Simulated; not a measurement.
A set of 12 reactions (ligand exchange), with CCSD(T)/CBS values in kJ/mol:

```csv
reaction,ΔE
`[Cl][SnH2][SeH]` + `FCS` → `FC[S][SnH2][Cl]` + H₂Se,18.6
`[SiH3]B[CH2][SnH3]` + HCl → `[SiH3]BCl` + `[CH3][SnH3]`,-49.9
`C=[CH][GeH2][SiH3]` + `CCBS` → `CCBS[SiH3]` + `C=[CH][GeH3]`,-33.0
`C[O][Zr]([NH2])([F])[I]` + HCl → `[NH2][Zr]([F])([Cl])[I]` + CH₃OH,-13.0
`B[SiH](F)F` + `N=CO` → `BN=CO` + `F[SiH2]F`,-136.3
`[CH3][AlH]/[CH]=C/I` + H₂S → `[CH3][AlH][SH]` + `C=CI`,-102.0
`[SiH3][O][Zn][Cl]` + `O[SiH3]` → `[SiH3][O][Zn][O][SiH3]` + HCl,72.7
`OB[SiH2][SiH2]F` + `BN` → `BN[SiH2]F` + `OB[SiH3]`,-56.0
`[SiH3][Se][GaH][Cl]` + `NCN` → `NC[NH][GaH][Cl]` + `[SiH3][SeH]`,57.6
`[F][GeH2][NH][GeH3]` + HI → `[F][GeH2][I]` + `[NH2][GeH3]`,-46.7
`N[SiH2][SiH](F)[SiH3]` + `O[SiH3]` → `N[SiH2]O[SiH3]` + `F[SiH2][SiH3]`,-136.7
`C[CH2][Sn][NH2]` + NH₃ → `[NH2][Sn][NH2]` + `CC`,-67.6
```

Computed with an electronic-structure code on PBE0-D4/def2-TZVP structures; ΔE is electronic, products minus reactants. CBS: MP2 limit from def2 TZ/QZ plus the TZ coupled-cluster correction, frozen cores. This one scheme is used for every species. DFT in def2-TZVPP. B3LYP here is the variant with VWN-RPA as its local correlation; programs differ in this. def2 core potentials past Kr. For Ga, Ge, I, Se, Sn, Zr outer-core shells are correlated without core-valence functions, which leaves a few kJ/mol of doubt a bond. Scalar relativity is left out up to krypton. One conformer a species, not always the lowest.

(1) Give the mean, mean absolute and largest difference (level minus CCSD(T)/CBS, kJ/mol) for: B3LYP-D4, ωB97X-V, B2PLYP, PBE, PBE0, B3LYP, HF/def2-TZVPP, MP2/def2-TZVPP, SCS-MP2/def2-TZVPP, CCSD(T)/def2-TZVPP, MP2/def2-QZVPP, SCS-MP2/def2-QZVPP, HF/CBS(def2), MP2/CBS(def2). (Estimate.)

The largest T1 diagnostic in the set is 0.016, for `[NH2][Sn][NH2]` (customary mark 0.02).

CCSD(T)/CBS is a level of theory with its own doubt, and the functionals carry their triple-zeta basis error, so these figures describe this set and don't rank the functionals.

Results:

(1) Computed: 
```tsv
level	mean	mean absolute	largest
B3LYP-D4	-1.1	4.1	-11.9
ωB97X-V	-0.9	2.9	-9.8
B2PLYP	-3.3	4.2	-12.6
PBE	2.7	9.3	28.4
PBE0	1.5	7.9	17.5
B3LYP	-3.1	5.7	-17.7
HF/def2-TZVPP	-7.5	13.6	-30.2
MP2/def2-TZVPP	-2.8	4.1	-9.8
SCS-MP2/def2-TZVPP	-3.7	5.5	-12.4
CCSD(T)/def2-TZVPP	0.0	3.0	7.2
MP2/def2-QZVPP	-3.0	3.5	-9.6
SCS-MP2/def2-QZVPP	-4.0	4.5	-12.3
HF/CBS(def2)	-8.3	13.9	-32.5
MP2/CBS(def2)	-2.7	3.6	-9.2
```

Wall times of runs on species here (2 to 14 atoms): PBE0-D4/def2-TZVPP single point (45 runs), 0.2 to 8.1 s each on 2 to 4 threads, plus one NVIDIA H100 GPU for one of the runs; wB97X-V/def2-TZVPP single point (45 runs), 0.45 to 19 s each on 2 to 4 threads, plus one NVIDIA H100 GPU for one of the runs; PBE0-D4/def2-TZVP relaxation (45 runs), 0.6 s to 1.8 min each on 2 to 4 threads, plus one NVIDIA H100 GPU for 4 of the runs; PBE0-D4/def2-TZVP vibrational analysis (39 runs), 1.5 s to 4.3 min each on 2 to 4 threads, plus one NVIDIA H100 GPU for 4 of the runs. They ran on various AMD EPYC, Arm Neoverse and Intel Xeon processors (where recorded). Some hosts and some GPUs were shared, and the program was a development build.
